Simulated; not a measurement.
Ideal-gas functions of CH$_{4}$B$_{2}$FN (`B/C=N\BF`) at 400 K and 1 bar, from a frequency run at PBE0-D4/def2-TZVP.

Molar mass 70.67 g/mol, point group C1 (symmetry number 1), electronic degeneracy 1, moments of inertia 37.644, 149.929, 165.69 u Å². Harmonic wavenumbers (cm⁻¹, unscaled): 76, 163, 191, 276, 476, 614, 764, 858, 902, 953, 976, 1044, 1090, 1180, 1297, 1353, 1846, 2592, 2646, 2694, 3141.

Use S(trans) = R[1.5 ln M + 2.5 ln T − 1.1517]; rotational temperatures θ = 24.2544 K / I; S(rot) = R[ln(√π/σ · √(T³/θAθBθC)) + 1.5]; for each mode x = 1.438777 ν̃/T, S = R[x/(eˣ − 1) − ln(1 − e⁻ˣ)] and H = RT x/(eˣ − 1); 1 cm⁻¹ = 0.0119627 kJ/mol; R = 8.31446 J/(mol·K).

Task: By hand: the entropy, in J/(mol·K).

Result: Translation 168.1. Rotation: θ = 0.6443, 0.1618, 0.1464 K, giving 109.3. Vibration, mode by mode: 19.12, 12.87, 11.60, 8.71, 4.79, 3.23, 2.11, 1.62, 1.43, 1.23, 1.15, 0.94, 0.83, 0.63, 0.45, 0.38, 0.08, 0.01, 0.01, 0.01, 0.00, in all 71.2. Electronic 0.0. Sum 348.6 J/(mol·K).

Task: By hand: H − E and G − E in kJ/mol, counted from the electronic energy.

Result: Zero-point energy ½ × 25132 × 0.0119627 = 150.3; thermal vibration 15.1; translation, rotation and pV give 4 RT = 13.3. H − E = 178.7 kJ/mol, and G − E = 178.7 − 400 × 348.6/1000 = 39.3 kJ/mol.

Vibration gives 20 % of the entropy, 19.1 J/(mol·K) of it from the mode under 150 cm⁻¹: soft modes count most, and the harmonic formula is weakest for them. The sum counts one conformer and one mirror image; others add a mixing term.

Wall-clock times of runs on this molecule (9 atoms): PBE0-D4/def2-TZVP relaxation, 40 s; PBE0-D4/def2-TZVP vibrational analysis, 2 min. They ran on 2 threads of AMD EPYC 7B13. The hosts were shared, and the program was a development build.
